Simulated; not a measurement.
Er VII, 62 electrons, occupied as [Xe] 4f7 6s1 (not the ground configuration).

All-electron calculation, scalar-relativistic Kohn-Sham, LDA (Slater exchange, Perdew-Wang correlation), spin-polarised, spherical densities, finite nucleus; open shells are filled with parallel spins first (spin-orbit coupling, left out, can overturn this in heavy ions); Fermi nuclear charge, rms radius 5.2516 fm. Program: a radial shooting solver on a logarithmic mesh with Libxc functionals.

Energy parts (hartree):
| part | energy |
|---|---|
| total | -13066.0298 |
| kinetic | 14161.7315 |
| electron-nucleus | -31803.1028 |
| Hartree | 4840.1122 |
| exchange-correlation | -264.7706 |

Orbitals (lengths in bohr, moments of r in powers of bohr; r(90%) holds 90 % of the orbital's charge):
orbital,occ.,eigenvalue (hartree),r(90%),<r>,<1/r>
1s up,1,-2110.508,0.0370,0.02039,77.47
1s down,1,-2110.507,0.0370,0.02039,77.47
2s up,1,-358.4135,0.134,0.08654,18.03
2s down,1,-358.4057,0.134,0.08654,18.03
2p up,3,-317.6933,0.125,0.07676,16.67
2p down,3,-317.6873,0.125,0.07676,16.67
3s up,1,-84.05507,0.331,0.2257,6.644
3s down,1,-83.90678,0.331,0.2255,6.652
3p up,3,-71.66490,0.336,0.2249,6.210
3p down,3,-71.51747,0.336,0.2246,6.218
3d up,5,-56.08286,0.317,0.2041,5.887
3d down,5,-55.96766,0.317,0.2038,5.894
4s up,1,-20.28103,0.723,0.5040,2.840
4s down,1,-19.99686,0.724,0.5045,2.837
4p up,3,-16.15493,0.772,0.5323,2.609
4p down,3,-15.87780,0.774,0.5330,2.604
4d up,5,-10.61896,0.848,0.5681,2.330
4d down,5,-10.35067,0.852,0.5700,2.322
5s up,1,-5.43591,1.60,1.124,1.197
5s down,1,-5.31927,1.61,1.135,1.182
4f up,7,-4.47677,1.04,0.6442,1.913
5p up,3,-4.26565,1.80,1.255,1.056
4f down,0,-4.22036,1.06,0.6554,1.891
5p down,3,-4.17145,1.81,1.268,1.042
6s up,1,-2.22183,3.20,2.300,0.5702
6s down,0,-2.15231,3.24,2.317,0.5674

The highest occupied level is 6s up at -60.459 eV. The configuration is held as typed, so some empty levels lie below it. The density falls to 0.001 e/bohr^3 at r = 3.42 bohr.

Run time: the calculation behind this took 0.31 s on one thread (processor not recorded).
